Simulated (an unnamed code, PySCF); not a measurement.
B(Cl)(Me)(SiH3) (CH₆BClSi), SMILES CB([SiH3])Cl. Atoms are numbered in the order given.

```xyz
10

B     -0.0265    -0.2562     0.3181
Cl     1.6212    -0.3088    -0.3329
C     -0.3630    -1.0169     1.6379
H     -1.0997    -1.8094     1.4020
H     -0.8867    -0.3477     2.3442
H      0.5008    -1.4774     2.1396
Si    -1.3762     0.8142    -0.7607
H     -2.7509     0.7632    -0.1738
H     -1.4463     0.2972    -2.1618
H     -0.9511     2.2469    -0.8225
```
Charge 0, spin multiplicity 1.

Geometry optimised at B3LYP-D3(BJ)/def2-SVP. The structure was generated by enumeration, and PubChem lists no compound with its InChIKey, so it may never have been made.

Two levels are set side by side: PBE-D3(BJ)/def2-SVP (unnamed code) and B3LYP-D3(BJ)/def2-SVP (unnamed code). Each level has its own optimised geometry; the coordinates shown are those of the second. Frequencies come from the Hessian of PySCF at each geometry. Differences are taken from unrounded values.

```json
[
 {"quantity": "mean bond length (Å)", "B3LYP-D3(BJ)": "1.463"},
 {"quantity": "bond B1–Cl2 (Å)", "B3LYP-D3(BJ)": "1.772"},
 {"quantity": "bond B1–C3 (Å)", "B3LYP-D3(BJ)": "1.560"},
 {"quantity": "bond B1–Si7 (Å)", "B3LYP-D3(BJ)": "2.033"},
 {"quantity": "bond C3–H4 (Å)", "B3LYP-D3(BJ)": "1.107"},
 {"quantity": "bond C3–H5 (Å)", "B3LYP-D3(BJ)": "1.105"},
 {"quantity": "bond C3–H6 (Å)", "B3LYP-D3(BJ)": "1.100"},
 {"quantity": "bond Si7–H8 (Å)", "B3LYP-D3(BJ)": "1.496"},
 {"quantity": "bond Si7–H9 (Å)", "B3LYP-D3(BJ)": "1.495"},
 {"quantity": "bond Si7–H10 (Å)", "B3LYP-D3(BJ)": "1.496"},
 {"quantity": "highest harmonic wavenumber (cm⁻¹)", "B3LYP-D3(BJ)": "3128"},
 {"quantity": "mean harmonic wavenumber (cm⁻¹)", "B3LYP-D3(BJ)": "1198"},
 {"quantity": "zero-point energy (kcal/mol)", "B3LYP-D3(BJ)": "41.12"}
]
```

Q: What does PBE-D3(BJ) give, and how far is it from B3LYP-D3(BJ)? (The exact figures need the calculation; the answer reports its results.)

A: 
```
quantity                            PBE-D3(BJ)  PBE-D3(BJ) minus B3LYP-D3(BJ)
----------------------------------  ----------  -----------------------------
mean bond length (Å)                     1.470                          0.007
bond B1–Cl2 (Å)                          1.773                          0.001
bond B1–C3 (Å)                           1.562                          0.002
bond B1–Si7 (Å)                          2.036                          0.003
bond C3–H4 (Å)                           1.115                          0.007
bond C3–H5 (Å)                           1.112                          0.007
bond C3–H6 (Å)                           1.107                          0.007
bond Si7–H8 (Å)                          1.508                          0.013
bond Si7–H9 (Å)                          1.508                          0.013
bond Si7–H10 (Å)                         1.509                          0.013
highest harmonic wavenumber (cm⁻¹)        3079                            -48
mean harmonic wavenumber (cm⁻¹)           1165                            -34
zero-point energy (kcal/mol)             39.97                          -1.15
```

GGA bonds tend to be longer and softer than those of functionals with exact exchange. Differences between two approximate levels are no errors against the true value.
